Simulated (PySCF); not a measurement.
Isomers of C6H11N.

All values: CAM-B3LYP/def2-SVPD (PySCF) at PBE0-D3(BJ)/def2-SVP geometries, gas phase, one conformer each. Core orbitals are frozen in the response; Δα² is half the sum of the squared differences of the principal polarisabilities.

Task: Rank by dipole moment, highest first.
A. `[CH2:1]=[CH:2][CH2:3][N:4]=[C:5]([CH3:6])[CH3:7]` with C1–C2–C3–N4 138°, C2–C3–N4–C5 -152°
B. `[NH:1]=[C:2]1[CH2:3][CH2:4][CH2:5][CH2:6][CH2:7]1` with N1–C2–C3–C4 -128°, C2–C3–C4–C5 -53°, C3–C4–C5–C6 56°, C4–C5–C6–C7 -56°
C. `[CH2:1]1[CH2:2][CH:3]([N:4]2[CH2:5][CH2:6]2)[CH2:7]1` with C2–C3–N4–C5 93°, C7–C1–C2–C3 -19°, C1–C2–C3–N4 139°, C3–N4–C5–C6 108°, C2–C3–C7–C1 -19°
D. `[CH2:1]=[N:2][CH:3]1[CH2:4][CH2:5][CH2:6][CH2:7]1` with C1–N2–C3–C4 119°, N2–C3–C4–C5 138°, C3–C4–C5–C6 -38°, C4–C5–C6–C7 42°, C5–C6–C7–C3 -30°
E. `[CH3:1][C:2]([CH3:3])=[N:4][CH:5]1[CH2:6][CH2:7]1` with C2–N4–C5–C6 147°

Result: B (2.73 D), A (2.18 D), E (1.86 D), D (1.37 D), C (1.11 D).

Task: Rank by polarisability anisotropy Δα, highest first.
A. `[CH2:1]1[CH2:2][CH:3]([N:4]2[CH2:5][CH2:6]2)[CH2:7]1` with C2–C3–N4–C5 93°, C7–C1–C2–C3 -19°, C1–C2–C3–N4 139°, C3–N4–C5–C6 108°, C2–C3–C7–C1 -19°
B. `[CH2:1]=[CH:2][N:3]1[CH2:4][CH2:5][CH2:6][CH2:7]1` with C1–C2–N3–C4 1°, C2–N3–C4–C5 172°, N3–C4–C5–C6 29°, C4–C5–C6–C7 -38°, C5–C6–C7–N3 32°
C. `[CH2:1]=[N:2][CH:3]1[CH2:4][CH2:5][CH2:6][CH2:7]1` with C1–N2–C3–C4 119°, N2–C3–C4–C5 138°, C3–C4–C5–C6 -38°, C4–C5–C6–C7 42°, C5–C6–C7–C3 -30°
D. `[NH:1]=[C:2]1[CH2:3][CH2:4][CH2:5][CH2:6][CH2:7]1` with N1–C2–C3–C4 -128°, C2–C3–C4–C5 -53°, C3–C4–C5–C6 56°, C4–C5–C6–C7 -56°
E. `[CH2:1]=[CH:2][CH2:3][N:4]=[C:5]([CH3:6])[CH3:7]` with C1–C2–C3–N4 138°, C2–C3–N4–C5 -152°
F. `[CH3:1][C:2]([CH3:3])=[N:4][CH:5]1[CH2:6][CH2:7]1` with C2–N4–C5–C6 147°

Result: E (5.99 Å³), F (5.64 Å³), B (5.39 Å³), C (4.12 Å³), D (3.07 Å³), A (2.69 Å³).

All values together:

```
       SMILES  μ (D)  HOMO (eV)  LUMO (eV)  α (Å³)  Δα (Å³)  ΔSCF removal energy (eV)
 CC(C)=NC1CC1   1.86      -8.34       1.29   12.18     5.64                         –
  C=CCN=C(C)C   2.18      -8.44       1.10   12.46     5.99                         –
C1CC(N2CC2)C1   1.11      -8.15       1.53   11.30     2.69                      8.89
   N=C1CCCCC1   2.73      -8.70       0.93   11.30     3.07                      9.50
   C=NC1CCCC1   1.37      -8.70       0.91   11.63     4.12                         –
   C=CN1CCCC1   2.19      -6.61       1.27   12.17     5.39                      7.26
```

Conformers: `[CH3:1][C:2]([CH3:3])=[N:4][CH:5]1[CH2:6][CH2:7]1` with C2–N4–C5–C6 147°; `[CH2:1]=[CH:2][CH2:3][N:4]=[C:5]([CH3:6])[CH3:7]` with C1–C2–C3–N4 138°, C2–C3–N4–C5 -152°; `[CH2:1]1[CH2:2][CH:3]([N:4]2[CH2:5][CH2:6]2)[CH2:7]1` with C2–C3–N4–C5 93°, C7–C1–C2–C3 -19°, C1–C2–C3–N4 139°, C3–N4–C5–C6 108°, C2–C3–C7–C1 -19°; `[NH:1]=[C:2]1[CH2:3][CH2:4][CH2:5][CH2:6][CH2:7]1` with N1–C2–C3–C4 -128°, C2–C3–C4–C5 -53°, C3–C4–C5–C6 56°, C4–C5–C6–C7 -56°; `[CH2:1]=[N:2][CH:3]1[CH2:4][CH2:5][CH2:6][CH2:7]1` with C1–N2–C3–C4 119°, N2–C3–C4–C5 138°, C3–C4–C5–C6 -38°, C4–C5–C6–C7 42°, C5–C6–C7–C3 -30°; `[CH2:1]=[CH:2][N:3]1[CH2:4][CH2:5][CH2:6][CH2:7]1` with C1–C2–N3–C4 1°, C2–N3–C4–C5 172°, N3–C4–C5–C6 29°, C4–C5–C6–C7 -38°, C5–C6–C7–N3 32°.

A dash marks a removal energy that wasn't run or isn't settled.

Time and hardware: 6 timed runs behind this (TDDFT CAM-B3LYP/def2-SVPD; inputs of 18 atoms) took 54 s to 2.7 min of wall time each (median 2 min), on one thread (processor not recorded).
